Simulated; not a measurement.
Highest harmonic wavenumber: PBE against PBE0 for 12 species with Si–H bonds (cm⁻¹; each level at its own relaxed geometries; where no basis is named, def2-TZVP; DFT functionals carry a dispersion term only where D3 is named).

```tsv
species	quantity	PBE	PBE0	PBE − PBE0
F2H6Si3 (SMILES F[SiH2][Si@@H](F)[SiH3]), singlet	highest mode	2179	2240	-60
H6O3Si3 (SMILES O1[SiH2]O[SiH2]O[SiH2]1), singlet	highest mode	2194	2264	-69
FH3Si3, F[SiH]1[SiH]=[SiH]1 (Cs), singlet	highest mode	2140	2217	-77
F3H3Si3, F[Si@H]1[SiH2][Si]1(F)F (C1), singlet	highest mode	2153	2224	-70
H6O2Si3 (SMILES O1[SiH2]O[SiH2][SiH2]1), singlet	highest mode	2186	2254	-68
H4OSi3, bonds 4 H–Si, 2 O–Si, 2 Si–Si (C1), singlet	highest mode	2164	2225	-60
H4SSi2, [SiH2]1[SiH2]S1 (C2v), singlet	highest mode	2186	2254	-68
neopentasilane (SMILES [SiH3][Si]([SiH3])([SiH3])[SiH3]), singlet	highest mode	2164	2225	-61
SiH2Cl2, singlet	highest mode	2218	2286	-68
[H7Si3]+, singlet	highest mode	2232	2294	-62
F2H4OSi2 (SMILES F[SiH2]O[SiH2]F), singlet	highest mode	2219	2284	-64
H2OSi3, O1[Si]2=[SiH][Si@@H]12 (C1), singlet	highest mode	2084	2172	-88
```

Over these rows PBE lies above PBE0 in 0 and below it in 12. Mean signed difference -68.1 cm⁻¹ (median -68.1), mean absolute 68.1 cm⁻¹. Range: -88 (H2OSi3, O1[Si]2=[SiH][Si@@H]12 (C1), singlet) to -60 (F2H6Si3 (SMILES F[SiH2][Si@@H](F)[SiH3]), singlet); nearest: F2H6Si3 (SMILES F[SiH2][Si@@H](F)[SiH3]), singlet; H4OSi3, bonds 4 H–Si, 2 O–Si, 2 Si–Si (C1), singlet.

Modes are matched by rank, not by symmetry. PBE0 is itself an approximate functional, so these are differences between two approximations. How the rows were picked: each rests on the lowest structure that PBE0 found for a species, here main-group singlets alone with hydrogen on one element at most, and only if it has the bonds drawn (isomer and cluster sets apart). 37 such values of this class stand on points that pass the checks (modes over 15 cm⁻¹, clear bonding, no singlet with degenerate open orbitals and, where defined, T1 under 0.022 for singlets or 0.03 for open shells and <S²> within 0.1 of the pure value); species with a large T1 in CCSD(T) are not taken. For 37 of them PBE reaches like points (same bonds, angles within 12°, torsions within 30°, angle sums at three-coordinate atoms within 8°) that pass too. These 12, one a species, are a random draw from those not tabulated elsewhere. Differences are taken before rounding.
